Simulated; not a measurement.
Reaction (redistribution): `COB(Br)OC` + `[SH][Au]` → `COB(S)Br` + `C[O][Au]`

Gas-phase electronic energies from the program, PBE0-D4/def2-TZVP geometries. CCSD(T)/CBS is the MP2 limit (def2-TZVPP, def2-QZVPP) plus CCSD(T) − MP2 in def2-TZVPP, frozen cores. DFT in def2-TZVPP. HSE06 is defined as in plane-wave codes. Elements past krypton have def2 core potentials. For Au, Br outer-core shells are correlated without core-valence functions, which leaves a few kJ/mol of doubt a bond. Scalar relativity is left out up to krypton. Each species was taken in one conformer, which may not be the lowest.

`COB(Br)OC`:

```xyz
12

C    -0.131    0.088   -2.163
O    -1.086    0.448   -1.177
B    -0.792    0.310    0.127
Br   -2.168    0.831    1.391
O     0.402   -0.168    0.530
C     0.780   -0.339    1.882
H    -0.581    0.287   -3.134
H     0.782    0.677   -2.056
H     0.125   -0.972   -2.090
H     1.791   -0.744    1.885
H     0.108   -1.033    2.391
H     0.769    0.615    2.414
```

`[SH][Au]`:

Z-matrix (Å, degrees):
```
S
Au 1 2.238
H 1 1.347 2 95.1
```

`COB(S)Br`:

Z-matrix (Å, degrees):
```
C
O 1 1.418
H 1 1.093 2 110.7
H 1 1.093 2 110.7 3 -121.3
H 1 1.089 2 107.4 3 119.3
B 2 1.338 1 122.1 3 60.7
Br 6 1.928 2 116.9 1 -179.9
S 6 1.812 2 121.7 1 0.0
H 8 1.340 6 95.8 2 180.0
```

`C[O][Au]`:

Z-matrix (Å, degrees):
```
C
O 1 1.399
H 1 1.099 2 105.6
H 1 1.097 2 113.4 3 -117.6
H 1 1.097 2 113.4 3 117.6
Au 2 1.958 1 115.7 3 -180.0
```

(1) Is it downhill or uphill in electronic energy at CCSD(T)/CBS, and by how much? (Estimate.)

(2) What do these levels give: BLYP-D4, PBE0-D4, HSE06-D4, CAM-B3LYP-D4, HF/def2-TZVPP, HF/CBS(def2)? (An estimate is asked.)

(3) What do rigid-rotor, harmonic-oscillator terms from PBE0-D4/def2-TZVP frequencies (298.15 K, 1 bar) make of the CCSD(T)/CBS value? (An estimate is asked.)

Largest T1 diagnostic among the species: 0.033, so the coupled-cluster value is less sure than usual.

Answers

(1) Computed: Uphill: ΔE = +220.0 kJ/mol.

(2) Computed: BLYP-D4 192.2, PBE0-D4 214.6, HSE06-D4 214.7, CAM-B3LYP-D4 219.8, HF/def2-TZVPP 248.3, HF/CBS(def2) 249.1 kJ/mol.

(3) The program gave: ΔZPE = -2.6 kJ/mol, ΔH = +216.3 kJ/mol, ΔS = -6 J/(mol·K), ΔG = +218.1 kJ/mol.

From r2SCAN to r2SCAN0 (25 % exact exchange), in def2-TZVPP and without D4, ΔE moves by +19.2 kJ/mol. Leaving LDA and LC-ωPBE aside and taking each functional with its dispersion term where it has one, the values, not all of them listed here, spread over 44.7 kJ/mol, from revPBE-D4 to BHLYP-D4. LDA lies +15.1 kJ/mol from PBE without D4.

Wall-clock times of runs on species here (3 to 12 atoms): revPBE-D4/def2-TZVPP single point (4 runs), 1.2 to 6.5 s each on 2 to 4 threads, plus one NVIDIA H100 GPU for one of the runs; PBE0-D4/def2-TZVPP single point (4 runs), 1.2 to 3.6 s each on 2 to 4 threads, plus one NVIDIA H100 GPU for one of the runs; B3LYP-D4/def2-TZVPP single point (4 runs), 1.5 to 5.5 s each on 2 to 4 threads, plus one NVIDIA H100 GPU for one of the runs; HSE06-D4/def2-TZVPP single point, 4 s on 4 threads; MP2/def2-QZVPP single point (3 runs), 9 to 25 s each on 2 to 4 threads, plus one NVIDIA H100 GPU for one of the runs; PBE0-D4/def2-TZVP vibrational analysis (4 runs), 16 s to 3 min each on 2 to 4 threads, plus one NVIDIA H100 GPU for one of the runs. The processor wasn't recorded. Some GPUs were shared, and the program was a development build.
